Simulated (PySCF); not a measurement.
Cartesian coordinates in Å; atom numbers follow the order of the lines, from 1:
```xyz
14

Hf   -0.0319   -0.0010   -1.4284
C    -1.1828   -0.0857    0.7797
C    -0.4352    1.1172    0.7680
C     0.9376    0.7674    0.7272
C     1.0354   -0.6451    0.7222
C    -0.2788   -1.1750    0.7569
H    -2.2702   -0.1623    0.7792
H    -0.8420    2.1265    0.7813
H     1.7759    1.4624    0.6858
H     1.9602   -1.2194    0.6831
H    -0.5489   -2.2297    0.7580
H     1.7234   -0.0160   -2.0533
H    -0.9199    1.5503   -1.9480
H    -0.9421   -1.5333   -1.9684
```

Geometry: PBE0-D3(BJ)/def2-SVP; GIAO shifts from PySCF, gas phase, scalar relativity only through the core potential, averaged over equivalent atoms.

At PBE0/pcSseg-1 (def2-TZVP on Hf) (165 basis functions, 38 s wall time on 1 thread of an Arm Neoverse V1, shared host):
| atoms | δ (ppm) |
| --- | --- |
| C2/C3/C4/C5/C6 | 117.0 |
| H7/H8/H9/H10/H11 | 6.81 |
| H12/H13/H14 | 5.29 |

Referencing at the same level of theory: ¹³C (σref 184.41) and ¹H (σref 31.27) vs TMS.

**Question.** Predict the values at wB97X-D/pcSseg-1 (def2-TZVP on Hf) on the same geometry.

**Answer.** 
```tsv
atoms	δ at wB97X-D/pcSseg-1 (def2-TZVP on Hf)	change
C2/C3/C4/C5/C6	118.1	+1.1
H7/H8/H9/H10/H11	6.85	+0.04
H12/H13/H14	5.27	-0.02
```

δ = σ(ref) − σ, references computed at the same level: ¹³C (184.54 ppm) and ¹H (31.38 ppm) against TMS.

The largest change is at C2/C3/C4/C5/C6 (carbon bonded to 2 C, Hf, H). Cost: 165 basis functions, 37 s wall time on 1 thread of an Arm Neoverse V1, shared host.

Hf is described by an effective core potential, so it has no shielding of its own here; spin–orbit effects on the atoms bonded to it, which can be large, are absent, and the values of these neighbours are rough. The averaged C atoms aren't alike in the static structure (σ from 59 to 76 ppm); the average presumes fast exchange among these sites.
